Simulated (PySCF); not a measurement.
Species: C3H4OSi.
Z-matrix (Å and degrees, PBE0/cc-pVDZ geometry), rows numbered from 1:
```
O 
C   1  1.2020
C   2  1.4213  1  152.99
C   3  1.3589  2   62.94  1   179.88
Si  4  1.8787  2  152.06  3   179.79
H   3  1.0926  2  154.58  4  -179.88
H   5  1.4946  4  107.72  2    59.92
H   5  1.4964  4  110.22  2  -179.42
H   5  1.4947  4  107.69  2   -58.81
```

The calculation used PBE0/cc-pVDZ geometry optimisation, gas phase in PySCF 2.14.0.

Take the most abundant isotopes and a rigid rotor. 

(1) Give the principal moments of inertia and the rotational constants in MHz.

(2) What kind of rotor is it?

(3) Is it planar, by Δ = Ic − Ia − Ib?

(4) Where do the levels up to J = 5 lie, in MHz?

(5) Which lines would a microwave search look for?

Results:

(1) Ia = 45.45, Ib = 230.25, Ic = 269.64 u·Å²; 505379 MHz·u·Å²/I gives A = 11120, B = 2195, C = 1874 MHz.

(2) A near-prolate asymmetric top; Ray's κ = -0.931.

(3) Not planar: Δ = Ic − Ia − Ib = -6.05 u·Å². For a rigid frame Δ = −2 Σ m c², so Σ m c² = 3.03 u·Å² lies off the ab plane, practically all of it from hydrogen. The atom farthest from that plane is 1.23 Å away.

(4) Above 0(0,0):
J = 1: 1(0,1) 4069, 1(1,1) 12994, 1(1,0) 13315
J = 2: 2(0,2) 12199, 2(1,2) 20812, 2(1,1) 21774, 2(2,1) 48549, 2(2,0) 48558
J = 3: 3(0,3) 24373, 3(1,3) 32533, 3(1,2) 34457, 3(2,2) 60757, 3(2,1) 60799, 3(3,1) 106189, 3(3,0) 106190
J = 4: 4(0,4) 40565, 4(1,4) 48152, 4(1,3) 51358, 4(2,3) 77027, 4(2,2) 77154, 4(3,2) 122483, 4(3,1) 122484, 4(4,1) 186066, 4(4,0) 186066
J = 5: 5(0,5) 60743, 5(1,5) 67660, 5(1,4) 72467, 5(2,4) 97354, 5(2,3) 97649, 5(3,3) 142856, 5(3,2) 142860, 5(4,2) 206430, 5(4,1) 206430, 5(5,1) 288182, 5(5,0) 288182
Those of J = 1 are B + C, A + C and A + B.

(5) The dipole components are |μa| = 3.02 D, |μb| = 2.35 D, |μc| = 0.00 D; the mirror of this Cs structure is the ab plane, so μc vanishes by symmetry and there are no c-type lines. Intensities carry the squares of the components, which stand as 1.00 : 0.60 (a : b). Some lines, for components of 0.1 D or more:

```tsv
type	branch	J(Ka,Kc)	MHz	lower level (cm⁻¹)
a	Q	1(1,0) ← 1(1,1)	321	0.433
a	Q	2(1,1) ← 2(1,2)	962	0.694
a	R	1(0,1) ← 0(0,0)	4069	0.000
a	R	2(1,2) ← 1(1,1)	7818	0.433
a	R	2(0,2) ← 1(0,1)	8130	0.136
a	R	2(1,1) ← 1(1,0)	8459	0.444
b	Q	1(1,0) ← 1(0,1)	9246	0.136
b	Q	2(1,1) ← 2(0,2)	9575	0.407
b	R	1(1,1) ← 0(0,0)	12994	0.000
b	R	2(1,2) ← 1(0,1)	16743	0.136
b	Q	2(2,0) ← 2(1,1)	26784	0.726
b	Q	2(2,1) ← 2(1,2)	27737	0.694
b	R	2(2,1) ← 1(1,0)	35234	0.444
b	R	2(2,0) ← 1(1,1)	35564	0.433
```

PBE0/cc-pVDZ frequencies: not computed here. No vibrational averaging or centrifugal distortion is included, and the geometry carries the error of its method. A rigid rotor knows nothing of internal rotation, which can split or shift real lines.

The run took 7.1 s of wall time on one thread of an Arm Neoverse V2, on a shared host, and the process peaked at 0.53 GiB of memory. That covers the optimisation of the geometry.
